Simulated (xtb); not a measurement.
H₃O₂ (SMILES O[OH2+]), charge +1, singlet, geometry from GFN2-xTB, atoms displaced at random by about 0.06 Å a coordinate; GFN2-xTB run with xtb.

A correct input:

Input for xtb:
```
$ xtb mol.xyz --gfn 2 --chrg 1 --uhf 0 --ohess --json

# file mol.xyz
5

O      0.10648190     0.56167594    -0.22816262
O     -0.10288367    -0.57883631     0.39202297
H      1.02897897     0.78537092    -0.02562206
H     -0.37377289    -1.28875733    -0.36481274
H     -0.41246887     1.30274020     0.17942183
```

It converges to -9.05020 Eh.

Edit:
```diff
-$ xtb mol.xyz --gfn 2 --chrg 1 --uhf 0 --ohess --json
+$ xtb mol.xyz --gfn 2 --chrg 1 --uhf 0 --ohess --charge=0 --json
```

Q: Predict the outcome of the edited job.

A: An option is misspelt. The program ignores the option; the run is otherwise unchanged.

Edit:
```diff
-$ xtb mol.xyz --gfn 2 --chrg 1 --uhf 0 --ohess --json
+$ xtb mol.xyz --gfn 3 --chrg 1 --uhf 0 --ohess --json
```

Q: Predict the outcome of the edited job.

A: --gfn 3 names no method. The program accepts it and gives the same energy as the correct input, -9.05020 Eh, so here the slip does no harm.

Edit:
```diff
-$ xtb mol.xyz --gfn 2 --chrg 1 --uhf 0 --ohess --json
+$ xtb mol.xyz --gfn 2 --chrg 1 --uhf 0 --ohess --alpb heaxne --json
```

Q: What does the program do after this edit?

A: The solvent name is misspelt. The program stops before any SCF cycle: `-1- solv_model_loadInternalParam: solvent: 'heaxne' is not parametrized`.
